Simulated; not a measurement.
The same group exchange along the group F, Cl, Br, I.

Calculated with an electronic-structure code (gas phase, PBE0-D4/def2-TZVP geometries, no zero-point term in ΔE). CCSD(T)/CBS is the MP2 limit (def2-TZVPP, def2-QZVPP) plus CCSD(T) − MP2 in def2-TZVPP, frozen cores. This one scheme is used for every species. DFT in def2-TZVPP. B3LYP here is the variant with VWN-RPA as its local correlation; programs differ in this. Elements past krypton have def2 core potentials. For Br, I outer-core shells are correlated without core-valence functions, which leaves a few kJ/mol of doubt a bond. Scalar relativity is left out up to krypton. Each species was taken in one conformer, which may not be the lowest.

| reaction | PBE-D4 (eV) | ωB97X-V (eV) | B3LYP-D4 (eV) |
| --- | --- | --- | --- |
| `[F][AlH2]` + `S[SiH]1C[SiH2]1` → `[AlH2][C@H]1[SiH2][Si@@H]1S` + H–F | 1.42 | 1.56 | 1.57 |
| `[AlH2][Cl]` + `S[SiH]1C[SiH2]1` → `[AlH2][C@H]1[SiH2][Si@@H]1S` + HCl | 1.23 | 1.33 | 1.32 |
| `[AlH2][Br]` + `S[SiH]1C[SiH2]1` → `[AlH2][C@H]1[SiH2][Si@@H]1S` + HBr | 1.23 | 1.31 | 1.29 |
| `[AlH2][I]` + `S[SiH]1C[SiH2]1` → `[AlH2][C@H]1[SiH2][Si@@H]1S` + HI | 1.14 | 1.19 | 1.17 |

Question: Give the CCSD(T)/CBS values in the same order. (An estimate is asked.)

Answer: the program gave: 1.47, 1.27, 1.28, 1.19 eV.

Largest T1 diagnostic: 0.013, for `[AlH2][C@H]1[SiH2][Si@@H]1S`.

Wall times of runs on species here (2 to 12 atoms): PBE0-D4/def2-TZVPP single point (10 runs), 0.15 to 5.5 s each; CCSD(T)/def2-TZVPP single point (10 runs), 0.25 s to 4.6 min each; PBE0-D4/def2-TZVP relaxation (10 runs), 0.65 to 54 s each; MP2/def2-QZVPP single point (2 runs), 26 to 33 s each. They ran on 2 to 4 threads of various AMD EPYC and Arm Neoverse processors (where recorded). Some hosts were shared, and the program was a development build.
